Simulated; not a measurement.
Species: the fermium ion Fm20+. Configuration: [Hg]. All-electron calculation, Dirac Kohn-Sham, BLYP, spin-unpolarised, spherical densities, finite nucleus; Fermi nuclear charge, rms radius 5.89 fm (estimated from 0.836 A^(1/3) + 0.57 fm). Program: a radial shooting solver on a logarithmic mesh with Libxc functionals.

Spin-orbit splittings of the eigenvalues, e(l+1/2) - e(l-1/2), with zeta = 2 splitting/(2l+1) and mean radii in bohr:

[
 {"shell": "2p", "occ.": "6", "splitting (eV)": "5847", "zeta (eV)": "3898", "<r> j=l-1/2": "0.03950", "<r> j=l+1/2": "0.05089"},
 {"shell": "3p", "occ.": "6", "splitting (eV)": "1377", "zeta (eV)": "917.9", "<r> j=l-1/2": "0.1208", "<r> j=l+1/2": "0.1411"},
 {"shell": "3d", "occ.": "10", "splitting (eV)": "264.5", "zeta (eV)": "105.8", "<r> j=l-1/2": "0.1211", "<r> j=l+1/2": "0.1269"},
 {"shell": "4p", "occ.": "6", "splitting (eV)": "375.7", "zeta (eV)": "250.5", "<r> j=l-1/2": "0.2754", "<r> j=l+1/2": "0.3139"},
 {"shell": "4d", "occ.": "10", "splitting (eV)": "66.91", "zeta (eV)": "26.76", "<r> j=l-1/2": "0.3073", "<r> j=l+1/2": "0.3182"},
 {"shell": "4f", "occ.": "14", "splitting (eV)": "18.72", "zeta (eV)": "5.350", "<r> j=l-1/2": "0.3000", "<r> j=l+1/2": "0.3052"},
 {"shell": "5p", "occ.": "6", "splitting (eV)": "104.1", "zeta (eV)": "69.39", "<r> j=l-1/2": "0.5704", "<r> j=l+1/2": "0.6402"},
 {"shell": "5d", "occ.": "10", "splitting (eV)": "16.98", "zeta (eV)": "6.794", "<r> j=l-1/2": "0.6786", "<r> j=l+1/2": "0.6984"}
]

Timing: the run behind this took 0.15 s (wall time) on one thread (processor not recorded).
